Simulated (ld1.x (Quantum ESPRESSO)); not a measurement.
**Pseudopotential generation for rhenium (Re): TM, Wu–Cohen, scalar-relativistic.**

The input file (ld1.x (Quantum ESPRESSO) 7.5):

```
&input
   title='Re', zed=75., rel=1, dft='WC', iswitch=3,
   config='[Xe] 4f14 5d5 6s2 6p0',
   nld=3, rlderiv=2.95, eminld=-5.0, emaxld=5.0, deld=0.02
 /
 &inputp
   pseudotype=2, tm=.true., lloc=0,
   nlcc=.false.,
   file_pseudopw='Re.UPF', file_wfcaegen='ae.wfc', file_wfcncgen='nc.wfc', file_beta='beta', file_chi='chi'
 /
3
5P  2  1   6.00   0.00  1.65  1.65  0.0
5D  3  2   5.00   0.00  1.90  1.90  0.0
6S  1  0   2.00   0.00  2.70  2.70  0.0
 &test
   configts(1)='5p6 5d5 6s2 6p0'
 /
```

Command:

```bash
ld1.x < Re.in > Re.out
```

Output (shortened: banner, matrices, multipoles, cross overlaps and the repeated all-electron block are left out):

```
Program LD1 v.7.5
     --------------------------- All-electron run ----------------------------

     Re
     scalar relativistic calculation

     atomic number is 75.00
     dft =WC   lsd =0 sic =0 latt =0  beta=0.20 tr2=1.0E-14
     Exchange-correlation= WC
                           (   1   4  11   4   0   0   0)
     mesh =1275 r(mesh) = 100.23444 a.u. xmin = -7.00 dx = 0.01250
     1 Ry =  13.60569312 eV, c = 137.03599908

     n l     nl                  e(Ry)          e(Ha)          e(eV)
     1 0     1S 1( 2.00)     -5267.0147     -2633.5073    -71661.3850
     2 0     2S 1( 2.00)      -913.1798      -456.5899    -12424.4448
     2 1     2P 1( 6.00)      -796.9350      -398.4675    -10842.8527
     3 0     3S 1( 2.00)      -211.4057      -105.7028     -2876.3205
     3 1     3P 1( 6.00)      -177.1335       -88.5668     -2410.0244
     4 0     4S 1( 2.00)       -44.1037       -22.0518      -600.0614
     4 1     4P 1( 6.00)       -32.8625       -16.4313      -447.1172
     3 2     3D 1(10.00)      -138.2757       -69.1379     -1881.3373
     5 0     5S 1( 2.00)        -6.2681        -3.1340       -85.2815
     5 1     5P 1( 6.00)        -3.4559        -1.7279       -47.0193
     4 2     4D 1(10.00)       -18.7612        -9.3806      -255.2592
     4 3     4F 1(14.00)        -3.1111        -1.5556       -42.3289
     5 2     5D 1( 5.00)        -0.3965        -0.1982        -5.3943
     6 0     6S 1( 2.00)        -0.4405        -0.2202        -5.9932
     6 1     6P 1( 0.00)        -0.0935        -0.0467        -1.2721

     final scf error:  6.2E-15 reached in  29 iterations

     Etot =  -33382.135226 Ry,  -16691.067613 Ha, -454187.087671 eV

     Ekin =   36896.737089 Ry,   18448.368544 Ha,  502005.682066 eV
     Encl =  -82645.107456 Ry,  -41322.553728 Ha,-1124443.970157 eV
     Eh   =   13024.657262 Ry,    6512.328631 Ha,  177209.489742 eV
     Exc  =    -658.422121 Ry,    -329.211060 Ha,   -8958.289322 eV

     normalization and overlap integrals

     s(1S/1S) =  1.000000  <r> =   0.0180  <r2> =    0.0004  r(max) =   0.0112
     s(2S/2S) =  1.000000  <r> =   0.0762  <r2> =    0.0069  r(max) =   0.0644
     s(2P/2P) =  1.000000  <r> =   0.0683  <r2> =    0.0057  r(max) =   0.0527
     s(3S/3S) =  1.000000  <r> =   0.1974  <r2> =    0.0446  r(max) =   0.1818
     s(3P/3P) =  1.000000  <r> =   0.1979  <r2> =    0.0454  r(max) =   0.1795
     s(4S/4S) =  1.000000  <r> =   0.4406  <r2> =    0.2191  r(max) =   0.4148
     s(4P/4P) =  1.000000  <r> =   0.4686  <r2> =    0.2498  r(max) =   0.4306
     s(3D/3D) =  1.000000  <r> =   0.1793  <r2> =    0.0376  r(max) =   0.1470
     s(5S/5S) =  1.000000  <r> =   1.0352  <r2> =    1.2040  r(max) =   0.9347
     s(5P/5P) =  1.000000  <r> =   1.2079  <r2> =    1.6548  r(max) =   1.0592
     s(4D/4D) =  1.000000  <r> =   0.5000  <r2> =    0.2896  r(max) =   0.4415
     s(4F/4F) =  1.000000  <r> =   0.5805  <r2> =    0.4193  r(max) =   0.4148
     s(5D/5D) =  1.000000  <r> =   1.9317  <r2> =    4.5393  r(max) =   1.4298
     s(6S/6S) =  1.000000  <r> =   3.0490  <r2> =   10.6254  r(max) =   2.5728
     s(6P/6P) =  1.000000  <r> =   4.7150  <r2> =   26.3958  r(max) =   3.5609

     ------------------------ End of All-electron run ------------------------

     --------------------- Generating NC pseudopotential ---------------------

      Generating local pot.: lloc=0, matching radius rcloc =   2.7000

      Wfc   5P  rcut= 1.661  Using Troullier-Martins method

      Wfc   5D  rcut= 1.882  Using Troullier-Martins method

     ------------------- End of pseudopotential generation -------------------

     Computing logarithmic derivative in   2.93375
     Message from routine run_pseudo:
     Warning: convergence not achieved
     Computing logarithmic derivative in   2.93375
     Computing the partial wave expansion
       no projector for channel:   0
     R is outside the sphere for l=    1 j= 0.00
     R is outside the sphere for l=    2 j= 0.00

     ---------------------- Testing the pseudopotential ----------------------

     Re
     scalar relativistic calculation

     atomic number is 75.00   valence charge is 13.00
     dft =WC   lsd =0 sic =0 latt =0  beta=0.20 tr2=1.0E-14
     mesh =1275 r(mesh) = 100.23444 xmin = -7.00 dx = 0.01250

     n l     nl             e AE (Ry)        e PS (Ry)    De AE-PS (Ry)
     2 1     5P   1( 6.00)       -3.45586       -3.45586        0.00001
     3 2     5D   1( 5.00)       -0.39648       -0.39648        0.00000
     1 0     6S   1( 2.00)       -0.44049       -0.44049        0.00000
     3 1     6P   1( 0.00)       -0.09350       -0.06181       -0.03169  !

     eps = 5.5E-11  iter =201

     Etot =  -33382.135226 Ry,  -16691.067613 Ha, -454187.087671 eV
     Etotps =  -109.117374 Ry,     -54.558687 Ha,   -1484.617505 eV

     Ekin =      41.462259 Ry,      20.731130 Ha,     564.122775 eV
     Encl =    -156.601363 Ry,     -78.300682 Ha,   -2130.670093 eV
     Ehrt =      89.401779 Ry,      44.700890 Ha,    1216.373170 eV
     Ecxc =     -12.713830 Ry,      -6.356915 Ha,    -172.980469 eV
     Epseu=     -70.666219 Ry,     -35.333109 Ha,    -961.462888 eV

     ---------------------- End of pseudopotential test ----------------------
```

Generation and configuration tests took about 5 s on one core of a shared server CPU.
